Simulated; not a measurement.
Compare A (`NC1=C[SiH2]1`) with its isomer B (`NC#C[SiH3]`).

Gas-phase electronic energies from the program, PBE0-D4/def2-TZVP geometries. CCSD(T)/CBS is the MP2 limit (def2-TZVPP, def2-QZVPP) plus CCSD(T) − MP2 in def2-TZVPP, frozen cores. Functionals use def2-TZVPP. Each species was taken in one conformer, which may not be the lowest.

A:

```xyz
9

N     1.051   -0.236   -1.300
C     0.264    0.002   -0.232
C     0.236    0.810    0.842
Si   -1.146   -0.329    0.854
H     1.772    0.423   -1.544
H     0.703   -0.809   -2.046
H     0.844    1.612    1.238
H    -2.527    0.065    0.469
H    -1.196   -1.538    1.719
```

B:

```xyz
9

N    -0.9727    2.1415    0.6404
C    -0.4442    0.9680    0.2879
C    -0.0114   -0.1153   -0.0437
Si    0.6374   -1.7268   -0.5342
H    -0.9424    2.3670    1.6228
H    -0.7586    2.9246    0.0424
H     1.2858   -2.3804    0.6325
H     1.6456   -1.5575   -1.6129
H    -0.4394   -2.6211   -1.0352
```

(1) Which isomer does CCSD(T)/CBS put lower? Give the gap. (An estimate is asked.)

(2) Give E(B) − E(A) in kJ/mol with PBE-D4, BLYP-D4, HF/def2-TZVPP, ωB97M-V, LDA (SPW92), MP2/def2-TZVPP, CCSD(T)/def2-SVP. (Estimate.)

(3) Does the order hold for the free energy at 298.15 K (harmonic terms from PBE0-D4)? (An estimate is asked.)

Largest T1 diagnostic: 0.013.

## Answers

(1) The calculation gave: B, by 11.5 kJ/mol.

(2) The program gave: PBE-D4 8.9, BLYP-D4 -17.0, HF/def2-TZVPP -39.1, ωB97M-V -3.1, LDA (SPW92) 26.0, MP2/def2-TZVPP -13.6, CCSD(T)/def2-SVP -15.9. The order is the other way round with PBE-D4, LDA (SPW92).

(3) Computed: Yes: G(B) − G(A) = -28.9 kJ/mol, for one conformer each. Modes under 60 cm⁻¹, often nearly free rotors, make the harmonic entropy too high.

The D4 term adds +3.7 kJ/mol with B3LYP and +1.8 kJ/mol with PBE0; it sums over pairs of atoms, weighted by their polarisabilities, and B3LYP, whose exchange is more repulsive, gets the larger term. From BLYP to BHLYP (50 % exact exchange), in def2-TZVPP and without D4, E(B) − E(A) moves by +3.9 kJ/mol.

B3LYP here is the variant with VWN-RPA as its local correlation; programs differ in this.

Wall-clock times of runs on species here (9 atoms): BLYP-D4/def2-TZVPP single point (2 runs), 2.2 to 2.4 s each; PBE-D4/def2-TZVPP single point (2 runs), 2.8 s each; B97M-V/def2-TZVPP single point (2 runs), 9.5 s each; wB97M-V/def2-TZVPP single point (2 runs), 12 s each; PBE0-D4/def2-TZVP relaxation (2 runs), 18 to 26 s each; PBE0-D4/def2-TZVP vibrational analysis (2 runs), 2 min each. They ran on 2 threads of Arm Neoverse V1. The hosts were shared, so the times are rough. The program was a development build.
